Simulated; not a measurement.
The numbers below are computed, except where a source is named.
All-electron atom: the rhodium ion Rh34+ in [Ne] 3s0.75 4s0.25 (fractional occupations, a model configuration). Code: a radial shooting solver on a logarithmic mesh with Libxc functionals. Model: Dirac Kohn-Sham, RPBE, spin-unpolarised, spherical densities, point nucleus.

Normalised radial functions P(r) = r R(r) (large component), r in bohr:

```
   r/bohr * 2s1/2, o 2p1/2, + 3s1/2 (the largest magnitude, 2.82, reaches the edge; | marks zero, & curves that meet)
 0.003642                             |o +   *
 0.005179                             |o  +    *
 0.007423                             | o  +     *
  0.01056                             |  o  +      *
  0.01501                             |    o +      *
  0.02151                             |     + o    *
  0.03059                             |   +   *   o
  0.04384                            &|                 o
  0.06234                *     +      |                       o
  0.08864      *           +          |                          o
   0.1271  *                  +       |                       o
   0.1807         *                   |  +            o
    0.259                    *        |      o        +
   0.3682                           * | o               +
   0.5236                             &        +
   0.7504                             & +
    1.067                             &
    1.517                             &
```

2s1/2: eigenvalue -5213.9 eV, 1 radial node at r = 0.0431 bohr, <r> = 0.139 bohr, 90 % of the charge inside 0.214 bohr. 2p1/2: eigenvalue -4992.8 eV, 0 radial nodes, <r> = 0.118 bohr, 90 % of the charge inside 0.192 bohr. 3s1/2: eigenvalue -2103.5 eV, 2 radial nodes at r = 0.0411, 0.166 bohr, <r> = 0.336 bohr, 90 % of the charge inside 0.487 bohr.

The run behind this took 0.07 s (wall time) on one thread (processor not recorded).
